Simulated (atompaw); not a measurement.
**PBE PAW (atompaw) dataset for silicon (Si), scalar-relativistic all-electron reference.**

- Element: silicon (Si)
- Generator: atompaw 4.2.0.5
- Type: PAW
- Functional: PBE
- Relativity: scalar-relativistic
- Frozen core: [Ne]
- Valence charge: 4
- Reference configuration: 3s2 3p2
- Partial waves: 3s (bound): rc 1.85 bohr; 3s channel at 0.7 Ry: rc 1.80 bohr; 3p (bound): rc 1.85 bohr; 3p channel at 1.4 Ry: rc 1.85 bohr
- Local potential: troulliermartins scheme with l = 2 at 0 Ry, radius 1.30 bohr
- Core correction: smooth core density matched at 1.60 bohr
- Augmentation charge: besselshape compensation charge, radius 1.75 bohr; PAW radius 1.85 bohr; waves and projectors: custom polynom2 7 10 vanderbiltortho

All-electron outer shells of the reference configuration (PBE, scalar-relativistic, ld1.x):

| shell | level (eV) | outermost node (bohr) | outermost maximum (bohr) |
| --- | --- | --- | --- |
| 2s | -139.50 | 0.15 | 0.45 |
| 2p | -95.56 | – | 0.39 |
| 3s | -10.81 | 0.72 | 1.80 |
| 3p | -4.08 | 0.72 | 2.17 |

(1) Estimate the cutoffs (Ry, on a coarse ladder) from which the occupation-weighted sum of valence levels, in a spherical-Bessel basis at the reference potential, stays within 10 and 1 mRy of its value at 400 Ry.

(2) What does a ghost test show?

(3) Is the overlap operator S = 1 + Σ q|β⟩⟨β| positive definite (Bessel basis up to 400 Ry)?

(4) Which valence shell sets the plane-wave cutoff?

Results:

(1) 10 Ry and 15 Ry.

(2) Ghost states, extra bound levels that the all-electron valence spectrum of the same l lacks: s at -25.3 eV, p at -4.8 eV. A true bound ghost makes a file unfit for plane-wave use.

(3) Yes: its lowest eigenvalue is 0.15 (s channel).

(4) 3s: its level needs 15 Ry to come within 1 mRy, against 8 Ry for 3p.

Timing: the atompaw run behind this took 1.3 s of wall time on one thread (processor not recorded).
